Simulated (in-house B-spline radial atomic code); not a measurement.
Inner levels of dubnium as electrons are removed. A shift is the extra binding of the orbital against the neutral atom ([Rn] 5f14 6d3 7s2). The density at the nucleus is averaged over the nuclear charge. Computed with an all-electron radial atomic-structure program (B-spline basis): Dirac-Hartree-Fock, average of the configuration, finite nuclei.

For ions that NIST doesn't list, the configuration is carried over from the isoelectronic series.

| ion | configuration | shift of 1s1/2 (eV) | radius of 1s1/2 (bohr) | Σ<r²> (bohr²) | change of density at nucleus (bohr⁻³) |
| --- | --- | --- | --- | --- | --- |
| Db88+ | [Ne] 3s2 3p5 | 8773.49 | 0.011056 | 0.1296 | -155254 |
| Db89+ | [Ne] 3s2 3p4 | 9095.84 | 0.011055 | 0.11289 | -165302 |
| Db90+ | [Ne] 3s2 3p3 | 9420.56 | 0.011053 | 0.096411 | -175551 |
| Db91+ | [Ne] 3s2 3p2 | 9747.65 | 0.011052 | 0.080164 | -186004 |
| Db92+ | [Ne] 3s2 3p1 | ? | ? | ? | ? |
| Db93+ | [Ne] 3s2 | 10409 | 0.011049 | 0.048344 | -207537 |
| Db94+ | [Ne] 3s1 | 10744 | 0.011048 | 0.033756 | -537630 |
| Db95+ | [He] 2s2 2p6 | 11081.2 | 0.011047 | 0.019337 | -872317 |
| Db96+ | [He] 2s2 2p5 | 11859.9 | 0.011041 | 0.01684 | -912610 |
| Db97+ | [He] 2s2 2p4 | 12644.9 | 0.011034 | 0.014393 | -953851 |
| Db98+ | [He] 2s2 2p3 | 13436.1 | 0.011028 | 0.011994 | -996060 |
| Db99+ | [He] 2s2 2p2 | 14233.6 | 0.011022 | 0.0096418 | -1.03926e+06 |
| Db100+ | [He] 2s2 2p1 | ? | ? | ? | ? |
| Db101+ | [He] 2s2 | 15847.4 | 0.011009 | 0.0050754 | -1.12871e+06 |
| Db102+ | [He] 2s1 | ? | ? | ? | ? |
| Db103+ | 1s2 | 17419.1 | 0.011002 | 0.00034743 | -3.65369e+06 |
| Db104+ | 1s1 | 19827.5 | 0.010944 | 0.00017188 | -9.70682e+06 |

Task: Fill in the row of Db92+.

Result: shift of 1s1/2 (eV): 10077.1; radius of 1s1/2 (bohr): 0.01105; Σ<r²> (bohr²): 0.064143; change of density at nucleus (bohr⁻³): -196665.

Task: Fill in the row of Db100+.

Result: shift of 1s1/2 (eV): 15037.4; radius of 1s1/2 (bohr): 0.011015; Σ<r²> (bohr²): 0.0073359; change of density at nucleus (bohr⁻³): -1.08347e+06.

Task: Fill in the row of Db102+.

Result: shift of 1s1/2 (eV): 16630.8; radius of 1s1/2 (bohr): 0.011008; Σ<r²> (bohr²): 0.0026948; change of density at nucleus (bohr⁻³): -2.38164e+06.

Timing: 18 timed runs behind this took 0.11 to 2.5 s of wall time each (median 0.38 s), on one thread (processor not recorded).
